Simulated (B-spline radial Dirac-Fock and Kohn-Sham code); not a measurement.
# Dipole and non-dipole photoemission parameters of Pu 4p3/2

System: atomic plutonium, configuration [Rn] 5f6 7s2; threshold 1123.0 eV (tabulated edge). These are calculated numbers from an atomic code on a B-spline grid; the model is Dirac-Hartree-Slater photoionisation with a Latter tail; cross sections with all multipoles, angular parameters from the dipole term and its interference with E2.

Input file task.json (cfg lists n, l and occupation; rrms is the nuclear radius in fm):

```json
{"items": [{
  "Z": 94,
  "q": 0,
  "cfg": [[1, 0, 2], [2, 0, 2], [2, 1, 6], [3, 0, 2], [3, 1, 6], [3, 2, 10], [4, 0, 2], [4, 1, 6], [4, 2, 10], [4, 3, 14], [5, 0, 2], [5, 1, 6], [5, 2, 10], [5, 3, 6], [6, 0, 2], [6, 1, 6], [7, 0, 2]],
  "A": 244,
  "rrms": 5.8948,
  "do": "xps",
  "hv": [60.1, 84.0, 100, 103.0, 104.0, 106.0, 200, 504.0, 575.0, 600, 662.0, 800, 807.0, 1000, 1080.0, 1180.0, 2370.0, 2910.0, 3060.0, 3380.0, 3420.0, 3830.0, 4670.0, 6000, 7050.0, 7290.0, 9780.0, 10600.0, 12000, 15000],
  "edges": {"K": 121791.0, "L1": 23104.0, "L2": 22266.0, "L3": 18057.0, "M1": 5933.0, "M2": 5547.0, "M3": 4563.0, "M4": 3970.0, "M5": 3775.0, "N1": 1559.0, "N2": 1380.0, "N3": 1123.0, "N4": 846.0, "N5": 798.0, "N6": 436.0, "N7": 424.0, "O1": 350.0, "O2": 283.0, "O3": 213.0, "O4": 113.0, "O5": 102.0}
}]}
```

Run with: `python xray2_run.py task.json out`

For linearly polarised light dσ/dΩ = σ/(4π) [1 + β P₂(cos θ) + (δ + γ cos²θ) sin θ cos φ], with θ from the polarisation vector and φ the angle between the beam and the projection of the electron momentum on the plane normal to the polarisation.

```tsv
hν (eV)	σ (kb)	β	γ	δ
1180	144	-0.405	-0.354	0.199
2370	58.9	1.258	0.362	0.015
2910	42.6	1.408	0.241	0.002
3060	39.3	1.439	0.209	0.001
3380	33.3	1.493	0.145	-0.001
3420	32.7	1.499	0.138	-0.001
3830	26.8	1.550	0.070	-0.001
4670	18.7	1.624	-0.020	0.002
6000	11.5	1.690	-0.057	0.010
7050	8.32	1.721	-0.027	0.015
7290	7.77	1.727	-0.015	0.016
9780	4.15	1.760	0.184	0.026
10600	?	?	?	?
12000	2.62	1.769	0.414	0.033
15000	1.56	1.768	0.743	0.040
```

Question: Give the values at 10600 eV.

Answer: σ = 3.47 kb, β = 1.765, γ = 0.266, δ = 0.029.
